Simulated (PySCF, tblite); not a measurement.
Isomers of CH8O2PSi3 (doublet state), one GFN2-xTB conformer each. Single-point energies are computed at B3LYP/pcH-1 (PySCF, gas phase, no added dispersion term), electronic only. GFN2-xTB treats the open shell by occupation alone, and not every SCF solution was tested for stability.

```csv
SMILES,GFN2-xTB relative energy (kcal/mol)
O=CO[SiH]P([SiH3])[SiH3],0.0
O=[C]O[SiH2]P([SiH3])[SiH3],13.4
O=CO[SiH2]P([SiH2])[SiH3],2.6
```

Conformers: `[O:1]=[CH:2][O:3][SiH:4][P:5]([SiH3:6])[SiH3:7]` (doublet state) with O1–C2–O3–Si4 0°, C2–O3–Si4–P5 -34°, O3–Si4–P5–Si6 175°; `[O:1]=[C:2][O:3][SiH2:4][P:5]([SiH3:6])[SiH3:7]` (doublet state) with O1–C2–O3–Si4 -1°, C2–O3–Si4–P5 -22°, O3–Si4–P5–Si6 -58°; `[O:1]=[CH:2][O:3][SiH2:4][P:5]([SiH2:6])[SiH3:7]` (doublet state) with O1–C2–O3–Si4 -1°, C2–O3–Si4–P5 -174°, O3–Si4–P5–Si6 -62°, Si4–P5–Si6–H -179° and 64°.

Problem. What does B3LYP/pcH-1 give for the same structures?

Solution. 
| SMILES | B3LYP/pcH-1 E (Eh) | B3LYP/pcH-1 (kcal/mol) | GFN2-xTB (kcal/mol) | point group |
| --- | --- | --- | --- | --- |
| O=CO[SiH2]P([SiH2])[SiH3] | -1403.26528 | 0.0 | 2.6 | C1 |
| O=CO[SiH]P([SiH3])[SiH3] | -1403.26395 | 0.8 | 0.0 | C1 |
| O=[C]O[SiH2]P([SiH3])[SiH3] | -1403.23896 | 16.5 | 13.4 | C1 |

GFN2-xTB puts O=CO[SiH]P([SiH3])[SiH3] lowest instead; measured from each level's own lowest isomer, the values differ by up to 3.1 kcal/mol (O=[C]O[SiH2]P([SiH3])[SiH3]: 13.4 against 16.5). Neighbours under 5.0 kcal/mol apart (O=CO[SiH2]P([SiH2])[SiH3] and O=CO[SiH]P([SiH3])[SiH3]) can change places with a better method, another conformer or zero-point energy.

Problem. What happens when harmonic zero-point energies from GFN2-xTB frequencies are added?

Solution. 
```tsv
SMILES	ZPE (kcal/mol)	electronic (kcal/mol)	with ZPE (kcal/mol)
O=CO[SiH2]P([SiH2])[SiH3]	50.8	0.0	0.0
O=CO[SiH]P([SiH3])[SiH3]	51.1	0.8	1.1
O=[C]O[SiH2]P([SiH3])[SiH3]	49.3	16.5	15.0
```

The zero-point energies span 1.8 kcal/mol. The order is unchanged.

Problem. As an exercise, what shares would exp(−E/RT) give at 1000 K from these electronic energies alone (no entropy, no degeneracies)?

Solution. RT = 1.987 kcal/mol: O=CO[SiH2]P([SiH2])[SiH3] 60.4 %, O=CO[SiH]P([SiH3])[SiH3] 39.6 %, O=[C]O[SiH2]P([SiH3])[SiH3] under 0.1 %.

Wall times with 15 atoms in the input: PySCF (3 runs), 1.7 to 4.3 min each. They ran on one thread of various Arm Neoverse and Intel Xeon processors. The hosts were shared, so the times are rough.
